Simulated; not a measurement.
Tm I, 69 electrons, occupied as [Xe] 4f13 6s2.

All-electron calculation, Dirac Kohn-Sham, exchange-only LDA, spin-unpolarised, spherical densities, point nucleus; open shells fill j = l - 1/2 first. Program: a radial shooting solver on a logarithmic mesh with Libxc functionals.

Energy parts (hartree):
part                   energy
total             -13566.6999
kinetic            15027.6064
electron-nucleus  -33651.5823
Hartree             5328.5150
exchange            -271.2390

Orbitals (lengths in bohr, moments of r in powers of bohr; <r^-3> diverges for s and p1/2; r(90%) holds 90 % of the orbital's charge):
| orbital | occ. | eigenvalue (hartree) | <r^-3> | r(90%) | <r> |
|---|---|---|---|---|---|
| 1s1/2 | 2 | -2174.238 | - | 0.0363 | 0.02002 |
| 2s1/2 | 2 | -366.5970 | - | 0.131 | 0.08435 |
| 2p1/2 | 2 | -349.5209 | - | 0.116 | 0.07010 |
| 2p3/2 | 4 | -313.5398 | 12810 | 0.126 | 0.07749 |
| 3s1/2 | 2 | -82.32522 | - | 0.324 | 0.2207 |
| 3p1/2 | 2 | -74.79920 | - | 0.316 | 0.2104 |
| 3p3/2 | 4 | -67.20479 | 2809 | 0.336 | 0.2243 |
| 3d3/2 | 4 | -54.32656 | 480.0 | 0.308 | 0.1974 |
| 3d5/2 | 6 | -52.66552 | 417.8 | 0.313 | 0.2017 |
| 4s1/2 | 2 | -16.15476 | - | 0.717 | 0.4980 |
| 4p1/2 | 2 | -13.13019 | - | 0.738 | 0.5063 |
| 4p3/2 | 4 | -11.40819 | 636.5 | 0.785 | 0.5385 |
| 4d3/2 | 4 | -6.42515 | 93.32 | 0.851 | 0.5654 |
| 4d5/2 | 6 | -6.11194 | 79.67 | 0.869 | 0.5769 |
| 5s1/2 | 2 | -1.91703 | - | 1.79 | 1.232 |
| 5p1/2 | 2 | -1.10001 | - | 2.07 | 1.396 |
| 5p3/2 | 4 | -0.88899 | 75.78 | 2.25 | 1.516 |
| 6s1/2 | 2 | -0.11760 | - | 6.06 | 4.028 |
| 4f5/2 | 6 | -0.09736 | 11.74 | 1.41 | 0.8025 |
| 4f7/2 | 7 | -0.05347 | 11.12 | 1.46 | 0.8297 |

The highest occupied level is 4f7/2 at -1.455 eV. Summed over all electrons, <r^2> = 75.42 bohr^2, which gives a Langevin (diamagnetic) susceptibility term of -59.7 x 10^-6 cm^3/mol.

Empty levels of this run are not shown, since the potential may be unsettled where no density lies.

Run time: the run behind this took 0.32 s (wall time) on one thread (processor not recorded).
